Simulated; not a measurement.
Gas-phase electronic energies from the program, PBE0-D4/def2-TZVP geometries. CCSD(T)/CBS adds triple-zeta CCSD(T) − MP2 to the extrapolated MP2 energy (def2 sets, frozen cores). Functionals use def2-TZVPP. Scalar relativity is left out up to krypton. One conformer a species, not always the lowest.

Consider the redistribution: `[SiH3][O][Zn][Cl]` + `N[Si]N([SiH3])[SiH3]` → `[NH2][Zn][O][SiH3]` + `[SiH3]N([SiH3])[Si]Cl`.

| species | r2SCAN-D4 energy (Eh) |
| --- | --- |
| `[SiH3][O][Zn][Cl]` | -2606.18032 |
| `N[Si]N([SiH3])[SiH3]` | -982.79800 |
| `[NH2][Zn][O][SiH3]` | -2201.90039 |
| `[SiH3]N([SiH3])[Si]Cl` | -1387.05145 |

Question: Work out ΔE.

Answer: ΔE = (-2201.90039) + (-1387.05145) − (-2606.18032) − (-982.79800) = 0.02648 Eh = +16.6 kcal/mol. CCSD(T)/CBS gives +17.7 kcal/mol.

Largest T1 diagnostic among the species: 0.015.

Leaving LDA and LC-ωPBE aside and taking each functional with its dispersion term where it has one, the values, not all of them listed here, spread over 5.7 kcal/mol, from PBE-D4 to BHLYP-D4. From r2SCAN to r2SCAN0 (25 % exact exchange), in def2-TZVPP and without D4, ΔE moves by +1.9 kcal/mol.

Wall-clock times of runs on species here (7 to 13 atoms): LC-wPBE/def2-TZVPP single point (2 runs), 2.4 to 2.7 s each; CCSD(T)/def2-TZVPP single point (2 runs), 2.7 to 4.9 min each. They ran on 4 threads of Arm Neoverse V1 or Arm Neoverse V2. The hosts were shared, and the program was a development build.
